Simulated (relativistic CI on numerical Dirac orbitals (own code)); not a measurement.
Radial Dirac CI calculation of Fr IV: levels, rates and radial parameters.

Command:

```sh
python run_levels.py task.json out
```

Input:

```
atom Fr  Z=87  charge=3  electrons=84
nucleus A=223  rms_radius_fm=5.6951
hamiltonian dirac-coulomb  breit=on  qed=on  c_scale=1
orbitals kli  potential=per-configuration
slater_scale 0.85
correlation p86
mixing on
configurations
  [Xe] 4f14 5d10 6s2 6p4
  [Xe] 4f14 5d10 6s2 6p3 6d
  [Xe] 4f14 5d10 6s 6p5
  [Xe] 4f14 5d10 6s2 6p2 6d2
  [Xe] 4f14 5d10 6p6
  [Xe] 4f14 5d10 6s2 6p3 6f
  [Xe] 4f14 5d10 6s2 6p3 7s
  [Xe] 4f14 5d10 5f2 6s2 6p2
  [Xe] 4f14 5d10 5f 6s2 6p3
  [Xe] 4f14 5d10 6s 6p4 6d
  [Xe] 4f14 5d10 6s2 6p3 7p
  [Xe] 4f14 5d10 6s2 6p3 8s
  [Xe] 4f14 5d10 6s2 6p3 7d
  [Xe] 4f14 5d10 6s2 6p2 6f2
  [Xe] 4f14 5d10 6s 6p4 6f
  [Xe] 4f14 5d10 6s2 6p3 8p
  [Xe] 4f14 5d10 5f 6s2 6p2 6d
  [Xe] 4f14 5d10 5g2 6s2 6p2
  [Xe] 4f14 5d10 6s2 6p3 9s
  [Xe] 4f14 5d10 6s2 6p3 8d
  [Xe] 4f14 5d10 6s2 6p3 7f
  [Xe] 4f14 5d10 5g 6s2 6p3
  [Xe] 4f14 5d10 6s2 6p3 9p
  [Xe] 4f14 5d10 6p4 6d2
  [Xe] 4f14 5d10 5f2 6p4
  [Xe] 4f14 5d10 6s2 6p2 6d 6f
  [Xe] 4f14 5d10 6s 6p4 7s
  [Xe] 4f14 5d10 6s2 6p2 6d 7s
  [Xe] 4f14 5d10 6s 6p3 7s2
  [Xe] 4f14 5d10 6s 6p4 7p
  [Xe] 4f14 5d10 5f 5g 6s2 6p2
  [Xe] 4f14 5d10 5f 6s2 6p2 6f
  [Xe] 4f14 5d10 6s2 6p2 7s2
  [Xe] 4f14 5d10 5f 6s 6p4
  [Xe] 4f14 5d10 5g 6s2 6p2 6d
  [Xe] 4f14 5d10 5f 6p5
  [Xe] 4f14 5d10 5f 6s 6p3 6d
  [Xe] 4f14 5d10 5f 6s2 6p2 7s
  [Xe] 4f14 5d10 5f 6s 6p3 7s
  [Xe] 4f14 5d10 6p4 6f2
end
```

Hardware: one thread of Neoverse-V1, on a shared host. Rates were computed among at most 363 levels.

Task: How large is the problem, and how long does it take?

Result: 4400 determinants at the lowest M give 4400 levels; 376 SCF iterations in all; about 9 s of CPU and 0.27 GiB at the peak.
